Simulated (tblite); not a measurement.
Planning a tight-binding relaxation on C2H4Al2BrF5.

Method: GFN2-xTB geometry optimisation, gas phase (tblite 0.8.0). Work: L-BFGS relaxation. The command runs a driver script over a list of jobs; the input below is this job's line of settings and its coordinates in Å.

Command:
```bash
OMP_NUM_THREADS=1 python probes_run.py task.json out
```

Input:
```
{"job": {"kind": "relax", "xc": "GFN2-xTB", "basis": "xTB"}, "charge": 0, "multiplicity": 1}
F     -2.127100     0.385000    -1.347800
C     -2.225100     0.208800     0.000800
F     -3.507500    -0.141100     0.347700
F     -1.986000     1.442100     0.622300
C     -1.328000    -0.880300     0.561100
Al     0.585000    -0.609400     0.241300
F      1.078100     0.975500    -0.515500
Al     2.597900     0.794100     0.466900
Br     3.607500     2.797900     1.141000
F      1.532300    -0.015400     1.687800
H     -1.533000    -0.990900     1.623800
H     -1.617200    -1.849200     0.065600
H      1.324000    -1.787600    -0.514600
H      3.598400    -0.330200    -0.122700
```

Hardware: Arm Neoverse N1, one thread, no GPU, shared host with 64 logical CPUs at a one-minute load of 60.

**Question.** Which is nearest to the wall time?
A. 27 s
B. 3.4 min
C. 3.4 s

**Answer.** C. The run took 3.4 s. The run took 188 evaluations, 18 ms each.

**Question.** At this speed, how long would 1000 such jobs take on 96 cores, one job a core?

**Answer.** 1000/96 gives 11 rounds of 3.4 s, about 37 s of wall time and 0.94 core-hours, if the jobs don't slow each other.

The host was shared with other jobs, so the times are rough.
